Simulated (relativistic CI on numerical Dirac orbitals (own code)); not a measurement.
**Radial parameters of Rg LI**

These numbers are calculated, not measured: Dirac-Coulomb-Breit CI, separate exchange-only KLI orbitals for each configuration, model QED, unscaled Slater integrals (own radial code, finite nucleus).

Slater integrals F^k, G^k are unscaled and averaged over j, outside the closed core [Kr]; ζ comes from projecting the Hamiltonian with its Breit term on Σ l·s of the shell.

- 4d¹⁰4f¹⁴5p: ζ(5p) = 1.4146e+06 cm⁻¹; <r>(5p) = 0.4631, <r^2>(5p) = 0.2413 (bohr units).
- 4d¹⁰4f¹⁴5d: ζ(5d) = 145530 cm⁻¹; <r>(5d) = 0.494, <r^2>(5d) = 0.2755 (bohr units).
- 4d¹⁰4f¹³5s²: ζ(4f) = 82132 cm⁻¹; <r>(4f) = 0.2443, <r^2>(4f) = 0.06811 (bohr units).

Averages of the first 10 configurations, taken without configuration mixing, which lowers the lowest level and can move excited configurations by several eV; other configurations of the list can lie among them:

| Configuration | Parity | States | Average energy above the lowest level (eV) |
| --- | --- | --- | --- |
| 4d¹⁰4f¹⁴5s | even | 2 | 0.2 |
| 4d¹⁰4f¹⁴5p | odd | 6 | 287.2 |
| 4d¹⁰4f¹⁴5d | even | 10 | 569.5 |
| 4d¹⁰4f¹³5s² | odd | 14 | 402.3 |
| 4d¹⁰4f¹⁴5f | odd | 14 | 798.0 |
| 4d¹⁰4f¹⁴5g | even | 18 | 997.0 |
| 4d¹⁰4f¹²5s5p² | even | 2730 | 1387.5 |
| 4d¹⁰4f¹³5s5p | even | 168 | 684.9 |
| 4d¹⁰4f¹³5p² | odd | 210 | 977.3 |
| 4d¹⁰4f¹²5s²5p | odd | 546 | 1099.5 |

Cost: the run behind this needed 2.8 s (wall time) on one thread (processor not recorded).
